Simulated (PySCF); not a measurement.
A PySCF script (with the pyscf-properties extension) for the NMR shieldings of SMILES C[NH][GeH2][C](C)(C)C, C5H15GeN, on a PBE0-D3(BJ)/def2-SVP geometry:

```python
import basis_set_exchange as bse
import numpy as np
from pyscf import gto, dft
from pyscf.prop import nmr

atoms = """
C     3.189920    1.114920   -0.299664
N     1.781813    0.886639   -0.526728
Ge    0.878689   -0.444566    0.367365
C    -1.056201   -0.109860    0.141506
C    -1.833217   -1.189169    0.892802
C    -1.373731    1.274603    0.704117
C    -1.392215   -0.163676   -1.349373
H     3.393715    1.143705    0.783113
H     3.868326    0.352630   -0.735649
H     3.497467    2.095429   -0.702093
H     1.540244    0.950849   -1.511273
H     1.318338   -0.321882    1.842549
H     1.217955   -1.876523   -0.141184
H    -1.614994   -2.197883    0.506051
H    -2.920707   -1.023971    0.788388
H    -1.603503   -1.184433    1.970705
H    -2.439654    1.520469    0.549251
H    -0.765986    2.052455    0.216619
H    -1.174840    1.327838    1.786571
H    -2.473317    0.002801   -1.505778
H    -0.861540    0.616532   -1.918980
H    -1.142762   -1.140817   -1.794060
"""
names = dict.fromkeys(["C", "N", "Ge", "H"], "pcSseg-1")
basis = {el: gto.basis.parse(bse.get_basis(n, elements=[el], fmt="nwchem")) for el, n in names.items()}
mol = gto.M(atom=atoms, basis=basis, charge=0, verbose=0)
mf = dft.RKS(mol, xc="HYB_GGA_XC_WB97X_D")
mf.grids.level = 2
mf.grids.alignment = dft.numint.BLKSIZE   # the property module wants whole blocks of grid points
mf.conv_tol = 1e-9
mf.kernel()

calc = nmr.RKS(mf)   # GIAO
C = mf.mo_coeff
Co = C[:, mf.mo_occ > 0]
resp = mf.gen_response(singlet=True, hermi=2)
def vind(x):   # induced exchange potential for any number of trial vectors
    d = np.einsum("pi,xij,qj->xpq", C, 2 * x.reshape(-1, C.shape[1], Co.shape[1]), Co, optimize=True)
    return np.einsum("xpq,pi,qj->xij", resp(d - d.transpose(0, 2, 1)), C, Co, optimize=True).ravel()
mo1, _ = nmr.rhf.solve_mo1(calc, with_cphf=vind)
sigma = calc.kernel(mo1)
for i, s in enumerate(sigma):   # ppm
    print("%2d %-2s %9.2f" % (i, mol.atom_pure_symbol(i), np.trace(s) / 3))
```

Question: What are the results?

Answer: 
```
 0 C     149.60
 1 N     256.64
 2 Ge   1356.95
 3 C     163.28
 4 C     156.77
 5 C     156.23
 6 C     156.61
 7 H      28.97
 8 H      28.73
 9 H      28.53
10 H      32.33
11 H      27.20
12 H      26.77
13 H      30.30
14 H      30.51
15 H      30.33
16 H      30.63
17 H      29.71
18 H      30.34
19 H      30.56
20 H      30.41
21 H      30.33
```

These numbers come from an equivalent density-fitted implementation of the same equations, which agrees with the script to about 0.01 ppm for H and up to a few tenths of a ppm for heavy atoms, so last digits may differ.

Question: Turn these shieldings into chemical shifts. Chemical shifts δ = σref − σ; ¹³C (σref 184.54), ¹H (σref 31.38) vs TMS; NH3 for ¹⁵N (σref 263.98); ⁷³Ge (σref 1329.87) against GeMe4, all at this level.

Answer: Averaging equivalent atoms: C 0: 34.9; C 4/5/6: 28.0; C 3: 21.3; N 1: 7.3; Ge 2: -27; H 11/12: 4.39; H 7/8/9: 2.64; H 13/14/15/16/17/18/19/20/21: 1.03; H 10: -0.95 ppm. Experimental scales use liquid or dissolved standards, which lie at an offset from isolated NH3 (liquid NH3: subtract about 20 ppm).

Relativistic effects, spin–orbit coupling among them, are left out; they matter for Ge and for the light atoms bonded to it.

Size and cost of the density-fitted run: 218 basis functions, 53 s wall time on 1 thread of an Arm Neoverse V1, shared host; peak memory 1.2 GiB.
